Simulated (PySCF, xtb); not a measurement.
B(H)2(Cl)(OH2) (BClH4O), SMILES BCl.O (of its parts, which are bonded in the computed structure), neutral, multiplicity 1. Atoms are numbered in the order given.

```xyz
7

B      0.8455     0.4115     0.0000
H      1.4169     0.5975     1.0291
H      1.4169     0.5975    -1.0291
Cl    -0.1676    -1.1394     0.0000
O     -0.3078     1.6361     0.0000
H     -0.8754     1.5140     0.7770
H     -0.8754     1.5140    -0.7770
```
Charge 0, spin multiplicity 1.

The structure is a stationary point at B3LYP-D3(BJ)/def2-TZVP.

Calculation: PySCF with C-PCM-B3LYP/def2-SVP.

The values are the electrostatic part of the solvation free energy, E(continuum) − E(gas) at the gas-phase geometry, in a cavity of scaled van der Waals radii (PySCF's table); cavitation and dispersion terms are not included. In vacuum the orbital gap is 6.82 eV. The dipole moment in vacuum is 4.54 D.

| solvent | ε | ΔG(elec) (kcal/mol) | dipole (D) | gap (eV) |
|---|---|---|---|---|
| water | 78.36 | -12.4 | 5.46 | 8.29 |
| benzene | 2.27 | -6.6 | 5.03 | 7.63 |
| chlorobenzene | 5.70 | -10.1 | 5.29 | 8.04 |

For comparison, GFN2-xTB/ALPB(water) (xtb, at the GFN2-xTB geometry, all terms of that model) gives -16.8 kcal/mol.
